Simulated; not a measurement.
Basis-set extrapolation for C$_{2}$H$_{7}$ClSi$_{2}$, SMILES `Cl[SiH2][SiH]1CC1` (PBE0-D4/def2-TZVP geometry, frozen core). Multiplicity 1, RHF reference.

```tsv
	def2-TZVPP	def2-QZVPP
HF	-1117.247355	-1117.281434
MP2 correlation	-0.775253	-0.834589
CCSD(T) correlation	-0.875873	not run
```

Energies in hartree. Use E(X) = E(∞) + A·exp(−7.88·√X) for Hartree–Fock and E(X) = E(∞) + B·X^(−2.97) for correlation, with X = 3 and 4, and add CCSD(T) minus MP2 of the smaller set to the MP2 limit.

**Question.** What is the CCSD(T) energy at the basis-set limit?

**Answer.** HF limit: -1117.281434 + (-0.034079) × 0.13774 = -1117.28613. MP2 limit: -0.834589 + (-0.059336) × 0.74074 = -0.87854. Higher-order term: -0.875873 − (-0.775253) = -0.10062. Total: -1118.26529 hartree, 373.0 kJ/mol below CCSD(T)/def2-TZVPP.

Wall times of runs on this molecule (12 atoms): PBE0-D4/def2-TZVPP single point, 2.2 s; CCSD(T)/def2-TZVPP single point, 53 s. They ran on 4 threads of Intel Xeon 6975P-C. The hosts were shared with other jobs. The program was a development build.
